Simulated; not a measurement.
Consider the redistribution: `C[CH2][Al]([OH])[OH]` + `FB(S)[SiH2][SiH3]` → `C[CH2][Al]([OH])[SH]` + `OB(F)[SiH2][SiH3]`.

Program: an electronic-structure code. Geometries: PBE0-D4/def2-TZVP. ΔE: electronic, gas phase. CCSD(T)/CBS adds triple-zeta CCSD(T) − MP2 to the extrapolated MP2 energy (def2 sets, frozen cores). Functionals use def2-TZVPP. One conformer a species, not always the lowest.

| level | ΔE (kcal/mol) |
| --- | --- |
| B2PLYP | -10.5 |
| CCSD/def2-TZVPP | -11.3 |

**Question.** What does CCSD(T)/CBS give? (An estimate is asked.)

**Answer.** Computed: -10.7 kcal/mol. The listed levels differ from it by 0.2, -0.6 kcal/mol.

Largest T1 diagnostic among the species: 0.015.

In def2-TZVPP, CCSD(T) changes the Hartree–Fock value by +2.8 kcal/mol (the triples alone add +0.4 kcal/mol) and MP2 changes it by +3.4 kcal/mol. From PBE to PBE0 (25 % exact exchange), in def2-TZVPP and without D4, ΔE moves by −1.1 kcal/mol.

CCSD(T)/CBS has its own doubt, a few kJ/mol and more with outer-core shells, so smaller differences from it don't rank the levels.

Wall times of runs on species here: PBE0-D4/def2-TZVP vibrational analysis (3 runs), 91 s to 3 min each. They ran on 2 to 4 threads of various AMD EPYC and Arm Neoverse processors, plus one NVIDIA H100 GPU for one of the runs. Shared hosts and GPUs; development build.
